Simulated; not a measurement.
Values are calculated unless marked as measured or tabulated.
All-electron atom: Tl4+ in [Kr] 4d10 4f14 5s2 5p5.5 5d9 5f0.5 (fractional occupations, a model configuration).

Code: a radial shooting solver on a logarithmic mesh with Libxc functionals. Model: Dirac Kohn-Sham, AM05, spin-unpolarised, spherical densities, finite nucleus; open shells fill j = l - 1/2 first; Fermi nuclear charge, rms radius 5.4759 fm.

Energy parts (eV):
part                       energy
total                  -551499.04
kinetic                 638346.55
electron-nucleus      -1389425.58
Hartree                 209633.50
exchange-correlation    -10053.51

Orbitals (lengths in bohr, moments of r in powers of bohr; <r^-3> diverges for s and p1/2):
| orbital | occ. | eigenvalue (eV) | <r^-3> |
|---|---|---|---|
| 1s1/2 | 2 | -85422.03 | - |
| 2s1/2 | 2 | -15241.85 | - |
| 2p1/2 | 2 | -14641.23 | - |
| 2p3/2 | 4 | -12578.28 | 22380 |
| 3s1/2 | 2 | -3676.603 | - |
| 3p1/2 | 2 | -3404.090 | - |
| 3p3/2 | 4 | -2945.534 | 5255 |
| 3d3/2 | 4 | -2492.813 | 921.6 |
| 3d5/2 | 6 | -2394.785 | 756.4 |
| 4s1/2 | 2 | -859.7086 | - |
| 4p1/2 | 2 | -742.1106 | - |
| 4p3/2 | 4 | -630.3859 | 1284 |
| 4d3/2 | 4 | -437.6946 | 203.7 |
| 4d5/2 | 6 | -416.8332 | 163.3 |
| 5s1/2 | 2 | -180.9231 | - |
| 4f5/2 | 6 | -167.7548 | 35.33 |
| 4f7/2 | 8 | -163.1416 | 33.50 |
| 5p1/2 | 2 | -141.0049 | - |
| 5p3/2 | 3.5 | -120.1505 | 236.8 |
| 5d3/2 | 4 | -64.3317 | 25.69 |
| 5d5/2 | 5 | -61.7577 | 20.23 |
| 5f5/2 | 0.5 | -19.6154 | 0.6797 |
| 5f7/2 | 0 | -19.5353 | 0.6476 |

The highest occupied level is 5f5/2 at -19.615 eV. The density falls to 0.001 e/bohr^3 at r = 3.45 bohr. The electron density at the nucleus is 2.516e+06 e/bohr^3. Summed over all electrons, <r^2> = 37.44 bohr^2, which gives a Langevin (diamagnetic) susceptibility term of -29.7 x 10^-6 cm^3/mol.

Run on one thread of a shared host, so times are rough (Arm Neoverse N1): 0.24 s of CPU time, 0.24 s wall, 15 iterations on 2189 mesh points.
